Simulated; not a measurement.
A geometry optimisation was started from the structure below. AlBH2, start arrangement: both ligands on one centre, atom Al1.

```xyz
4

Al     0.0000     0.0000    -0.1325
B      0.0000     0.0000     1.9175
H      1.3164     0.0000    -0.8925
H     -1.3164     0.0000    -0.8925
```
Charge 0, spin multiplicity 1.

Calculation: PBE/6-31G, restricted as run.

After 5 energy evaluations the energy has fallen by 61.7 kJ/mol and the network of the start is kept, and the end is planar, 3 bonds (1 Al with 3 neighbours, 1 B with 1 neighbour). The end point (C2v): minimum.

Final geometry:
```xyz
4

Al     0.0000     0.0000    -0.1514
B      0.0000     0.0000     2.2450
H      1.3746     0.0000    -1.0468
H     -1.3746     0.0000    -1.0468
```

Another start of this set ends 284.9 kJ/mol lower at this level ([BH2][Al]; C2v). Bonds are judged by distance (1.2 times the sum of covalent radii, 1.32 for bridging hydrogen, 1.5 where pieces are held stiffly; atoms across a flat four-ring of two O, N, S or halogen bridges, and doubly bridged s-block atoms, are not joined).
